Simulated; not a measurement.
Results of a calculation; reference values are marked as such.
Fl, configuration [Rn] 5f14 6d10 7s2 7p2 (a chosen configuration; the ground configuration is not known).

Code: a radial shooting solver on a logarithmic mesh with Libxc functionals. Model: Dirac Kohn-Sham, PBE, spin-unpolarised, spherical densities, finite nucleus; open shells are shared between the two j in proportion to 2j + 1; Fermi nuclear charge, rms radius 6.1 fm (estimated from 0.836 A^(1/3) + 0.57 fm).

Energy parts (eV):
| part | energy |
|---|---|
| total | -1353658.95 |
| kinetic | 1973301.98 |
| electron-nucleus | -3786419.66 |
| Hartree | 479310.69 |
| exchange-correlation | -19851.96 |

Orbitals (lengths in bohr, moments of r in powers of bohr; <r^-3> diverges for s and p1/2; r(max) is where P^2 peaks):
| orbital | occ. | eigenvalue (eV) | <r^-3> | r(max) |
|---|---|---|---|---|
| 1s1/2 | 2 | -200919.9 | - | 0.005021 |
| 2s1/2 | 2 | -41184.15 | - | 0.03342 |
| 2p1/2 | 2 | -40232.96 | - | 0.02144 |
| 2p3/2 | 4 | -28219.69 | 79450 | 0.03385 |
| 3s1/2 | 2 | -11080.42 | - | 0.09661 |
| 3p1/2 | 2 | -10592.26 | - | 0.08752 |
| 3p3/2 | 4 | -7679.141 | 21790 | 0.1115 |
| 3d3/2 | 4 | -6892.593 | 3954 | 0.08411 |
| 3d5/2 | 6 | -6406.755 | 2586 | 0.08990 |
| 4s1/2 | 2 | -3193.107 | - | 0.2142 |
| 4p1/2 | 2 | -2948.919 | - | 0.2081 |
| 4p3/2 | 4 | -2114.246 | 6446 | 0.2518 |
| 4d3/2 | 4 | -1730.171 | 1148 | 0.2377 |
| 4d5/2 | 6 | -1598.124 | 722.6 | 0.2488 |
| 4f5/2 | 6 | -1094.806 | 197.8 | 0.2028 |
| 4f7/2 | 8 | -1055.732 | 178.4 | 0.2075 |
| 5s1/2 | 2 | -843.1772 | - | 0.4259 |
| 5p1/2 | 2 | -732.2252 | - | 0.4287 |
| 5p3/2 | 4 | -490.3827 | 1861 | 0.5100 |
| 5d3/2 | 4 | -327.6761 | 301.5 | 0.5255 |
| 5d5/2 | 6 | -293.8736 | 185.6 | 0.5479 |
| 6s1/2 | 2 | -160.4890 | - | 0.8381 |
| 6p1/2 | 2 | -119.3637 | - | 0.8757 |
| 5f5/2 | 6 | -100.9219 | 38.57 | 0.5840 |
| 5f7/2 | 8 | -93.5523 | 34.18 | 0.5960 |
| 6p3/2 | 4 | -66.8517 | 376.8 | 1.067 |
| 6d3/2 | 4 | -19.5111 | 40.25 | 1.257 |
| 7s1/2 | 2 | -15.2370 | - | 1.893 |
| 6d5/2 | 6 | -15.1971 | 22.92 | 1.333 |
| 7p1/2 | 0.666667 | -6.6256 | - | 2.208 |
| 7p3/2 | 1.33333 | -2.5222 | 22.26 | 3.100 |

The highest occupied level is 7p3/2 at -2.522 eV. Summed over all electrons, <r^2> = 94.92 bohr^2, which gives a Langevin (diamagnetic) susceptibility term of -75.2 x 10^-6 cm^3/mol.

Cost: the run behind this needed 0.24 s of wall time on one thread of Intel Xeon Platinum 8375C. The host was shared with other jobs, which can slow a run.
